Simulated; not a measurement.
All-electron atom: Cm XL in [Kr] 4d10 4f11 (the NIST ground configuration).

Method: scalar-relativistic Kohn-Sham, BLYP, spin-polarised, spherical densities, finite nucleus; open shells are filled with parallel spins first (spin-orbit coupling, left out, can overturn this in heavy ions); Fermi nuclear charge, rms radius 5.8153 fm; computed with a radial shooting solver on a logarithmic mesh with Libxc functionals.

Energy parts (eV):
total: -826622.88
kinetic: 992943.99
electron-nucleus: -2026466.24
Hartree: 219269.52
exchange-correlation: -12370.14

Orbitals (lengths in bohr, moments of r in powers of bohr):
1s down: occ. 1; eigenvalue (eV) -130145.6; <r^2> 0.0002317; <1/r> 132.6
1s up: occ. 1; eigenvalue (eV) -130145.6; <r^2> 0.0002317; <1/r> 132.6
2s up: occ. 1; eigenvalue (eV) -25888.20; <r^2> 0.003439; <1/r> 31.30
2s down: occ. 1; eigenvalue (eV) -25888.03; <r^2> 0.003439; <1/r> 31.30
2p up: occ. 3; eigenvalue (eV) -21445.49; <r^2> 0.003145; <1/r> 25.52
2p down: occ. 3; eigenvalue (eV) -21445.33; <r^2> 0.003145; <1/r> 25.52
3s up: occ. 1; eigenvalue (eV) -7653.749; <r^2> 0.02194; <1/r> 11.52
3s down: occ. 1; eigenvalue (eV) -7649.467; <r^2> 0.02192; <1/r> 11.53
3p up: occ. 3; eigenvalue (eV) -6430.153; <r^2> 0.02387; <1/r> 9.913
3p down: occ. 3; eigenvalue (eV) -6425.547; <r^2> 0.02385; <1/r> 9.918
3d up: occ. 5; eigenvalue (eV) -5439.870; <r^2> 0.01991; <1/r> 9.150
3d down: occ. 5; eigenvalue (eV) -5436.278; <r^2> 0.01988; <1/r> 9.154
4s up: occ. 1; eigenvalue (eV) -2951.988; <r^2> 0.09664; <1/r> 5.157
4s down: occ. 1; eigenvalue (eV) -2945.701; <r^2> 0.09673; <1/r> 5.153
4p up: occ. 3; eigenvalue (eV) -2540.368; <r^2> 0.1119; <1/r> 4.526
4p down: occ. 3; eigenvalue (eV) -2534.571; <r^2> 0.1120; <1/r> 4.521
4d up: occ. 5; eigenvalue (eV) -2156.972; <r^2> 0.1174; <1/r> 4.134
4d down: occ. 5; eigenvalue (eV) -2151.238; <r^2> 0.1176; <1/r> 4.129
4f up: occ. 7; eigenvalue (eV) -1772.910; <r^2> 0.1054; <1/r> 3.841
4f down: occ. 4; eigenvalue (eV) -1766.260; <r^2> 0.1058; <1/r> 3.837

The highest occupied level is 4f down at -1766.3 eV. The electron density at the nucleus is 9.636e+06 e/bohr^3 (large components only). The density falls to 0.001 e/bohr^3 at r = 0.99 bohr.

Timing: the run behind this took 0.24 s of wall time on one thread (processor not recorded).
